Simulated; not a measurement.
**AlFH4NSi: structure from calculated spectroscopic constants**

These gas-phase data were calculated for one isomer of AlFH4NSi at PBE0-D3(BJ)/def2-SVP (harmonic, unscaled wavenumbers; equilibrium rotational constants with average atomic masses):

```
rotational constants            : 22.54, 1.745, 1.632 GHz
all wavenumbers above 1500 cm⁻¹ : 3596, 2199, 2156, 2019
```

Candidates:

(1) `[NH2][Al]([F])[SiH2]`, a doublet
(2) `[F][Al][NH][SiH3]`, a doublet
(3) `[F][AlH][NH][SiH2]`, a doublet

Problem. Which candidate do the data belong to?

Solution. Candidate (3). The band at 2019 cm⁻¹ lies where the Al–H stretch is expected; (1), (2) have no mode between 1700 and 2050 cm⁻¹.

The same quantities for all candidates:

```
     rotational constants (GHz)   wavenumbers above 1500 cm⁻¹  E above the lowest, PBE0-D3(BJ)/def2-SVP (kcal/mol)
(1)         6.141, 2.651, 1.855  3712, 3617, 2246, 2222, 1522                                                  5.5
(2)         10.08, 2.301, 1.915        3602, 2258, 2216, 2207                                                  0.0
(3)         22.54, 1.745, 1.632        3596, 2199, 2156, 2019                                                  4.5
```

Each candidate is one conformer. Open shells are spin-unrestricted. Programs: an electronic-structure code.

Cost: 6 timed runs behind this (inputs of 8 atoms) took 49 s to 1.7 min of wall time each (median 84 s), on 2 threads of AMD EPYC 7R43 (Zen 3). Launch command: `dft run input.yaml --threads 2 --pin off --max-ram 4350MiB --events-out events.jsonl --progress --plain --runs-dir runs`. The hosts were shared, and the program was a development build.
